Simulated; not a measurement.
The vanadium ion V15+, 8 electrons, occupied as [He] 2s2 2p4 (the NIST ground configuration). All-electron calculation, Dirac Kohn-Sham, PBE, spin-unpolarised, spherical densities, finite nucleus; open shells fill j = l - 1/2 first; Fermi nuclear charge, rms radius 3.6002 fm. Program: a radial shooting solver on a logarithmic mesh with Libxc functionals.

Unscreened Slater integrals over Kohn-Sham orbitals (cm^-1). Large and small components are both included.

\begin{tabular}{lr}
integral & value \\ \hline
F0(2p3/2,2p3/2) & 776230 \\
F2(2p3/2,2p3/2) & 368760 \\
F0(2p3/2,2p1/2) & 779980 \\
G2(2p3/2,2p1/2) & 368480 \\
F0(2p3/2,2s1/2) & 714900 \\
G1(2p3/2,2s1/2) & 410470 \\
F0(2p3/2,1s1/2) & 1059000 \\
G1(2p3/2,1s1/2) & 182220 \\
F0(2p1/2,2p1/2) & 783790 \\
F0(2p1/2,2s1/2) & 717650 \\
G1(2p1/2,2s1/2) & 409430 \\
F0(2p1/2,1s1/2) & 1071100 \\
G1(2p1/2,1s1/2) & 184700 \\
F0(2s1/2,2s1/2) & 675470 \\
F0(2s1/2,1s1/2) & 948990 \\
G0(2s1/2,1s1/2) & 90177 \\
F0(1s1/2,1s1/2) & 3114400 \\
\end{tabular}

Timing: the run behind this took 0.06 s on one thread (processor not recorded).
